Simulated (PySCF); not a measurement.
Constitutional and geometric isomers with formula CH3B3. Isolated molecules, 0 K electronic values unless said otherwise. One relaxed conformer stands for each flexible species; it need not be the lowest. Strings in code marks are SMILES.

The dipole moment from two functionals at the same geometries (PBE0-D3(BJ)/def2-TZVP), both in PySCF: PBE-D3(BJ)/def2-TZVP and PBE0-D3(BJ)/def2-TZVP. 

| species | PBE-D3(BJ)/def2-TZVP (D) | PBE0-D3(BJ)/def2-TZVP (D) |
|---|---|---|
| `B1B2BC12` | 1.68 | 1.63 |
| `C1B2BB21` | 1.74 | 1.81 |
| `CB1B=B1` | 1.83 | 1.64 |

Over these rows, drawn at random from the members with no instability flagged (it was tested for open shells, ions and some series alone), PBE minus PBE0-D3(BJ): mean +0.06 D, from -0.06 D to +0.19 D.
